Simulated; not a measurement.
Reactions of CH$_{5}$AlClFSi (`C[SiH2][Al]([F])[Cl]`).

Isolated molecules relaxed with PBE0-D4/def2-TZVP; ΔE leaves out vibrations. CCSD(T)/CBS is the MP2 limit (def2-TZVPP, def2-QZVPP) plus CCSD(T) − MP2 in def2-TZVPP, frozen cores. This one scheme is used for every species. For Ge outer-core shells are correlated without core-valence functions, which leaves a few kJ/mol of doubt a bond. Scalar relativity is left out up to krypton. One conformer a species, not always the lowest.

Task: Order these by ΔE at CCSD(T)/CBS, lowest first. (An estimate is asked.)
A. `C[SiH2][Al]([F])[Cl]` + `N[Si](F)(F)[SiH3]` → `C[SiH2][Al]([F])[F]` + `N[Si](F)([SiH3])Cl`
B. `C[SiH2][Al]([F])[Cl]` + trifluoromethane → `C[SiH2]C(F)F` + `[F][Al]([F])[Cl]`
C. `C[SiH2][Al]([F])[Cl]` + `[OH][GeH]([OH])[SiH3]` → `[CH3][Ge]([OH])([OH])[SiH3]` + `[F][Al]([SiH3])[Cl]`
D. `C[SiH2][Al]([F])[Cl]` + CH₃NH₂ → `C[NH][Al]([F])[Cl]` + `C[SiH3]`
E. `C[SiH2][Al]([F])[Cl]` + CH₃OH → `C[O][Al]([F])[Cl]` + `C[SiH3]`
F. `C[SiH2][Al]([F])[Cl]` + acetylene → `C#[C][Al]([F])[Cl]` + `C[SiH3]`

Result: B (-162.6 kJ/mol), E (-122.1 kJ/mol), D (-84.7 kJ/mol), F (-52.6 kJ/mol), C (-13.8 kJ/mol), A (+25.7 kJ/mol).

Largest T1 diagnostic: 0.013, for `C#C`.

Wall times of runs on species here: PBE0-D4/def2-TZVP vibrational analysis (13 runs), 6 s to 2.8 min each. They ran on 2 to 4 threads of various Arm Neoverse and Intel Xeon processors (where recorded). Some shared hosts; development build.
